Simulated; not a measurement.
Si+, 13 electrons, occupied as [Ne] 3s2 3p1. Method: scalar-relativistic Kohn-Sham, PBEsol, spin-polarised, spherical densities, finite nucleus; open shells are filled with parallel spins first; Fermi nuclear charge, rms radius 3.1224 fm; computed with a radial shooting solver on a logarithmic mesh with Libxc functionals.

Local quantities along the radius. ELF = 1/(1 + alpha^2) is the electron localisation function; alpha = (tau - tau_W)/tau_unif compares the Pauli kinetic energy density with that of the uniform gas (summed over spins). tau is taken from the large components.

r (bohr),ELF,alpha
0.006905,1.000,0.009611
0.008991,1.000,0.01035
0.01171,1.000,0.01143
0.01524,1.000,0.01306
0.01985,1.000,0.01556
0.02585,1.000,0.01960
0.03366,0.999,0.02651
0.04383,0.998,0.03936
0.05707,0.996,0.06580
0.07431,0.984,0.1274
0.09676,0.923,0.2898
0.126,0.647,0.7384
0.1641,0.273,1.630
0.2136,0.225,1.857
0.2782,0.486,1.029
0.3622,0.772,0.5433
0.4717,0.862,0.3993
0.6142,0.845,0.4286
0.7997,0.613,0.7949
1.033,0.139,2.491
1.345,0.133,2.558
1.752,0.730,0.6080
2.281,0.895,0.3420
2.97,0.792,0.5130
3.867,0.414,1.191
5.035,0.065,3.808
6.557,0.003,17.18
8.538,0.000,127.2

On this mesh the ELF has minima near r = 0.19, 1.2 bohr, which separate the shells, and maxima near 0.54 (0.87), 2.3 (0.90).

Cost: the calculation behind this took 0.16 s of wall time on one thread (processor not recorded).
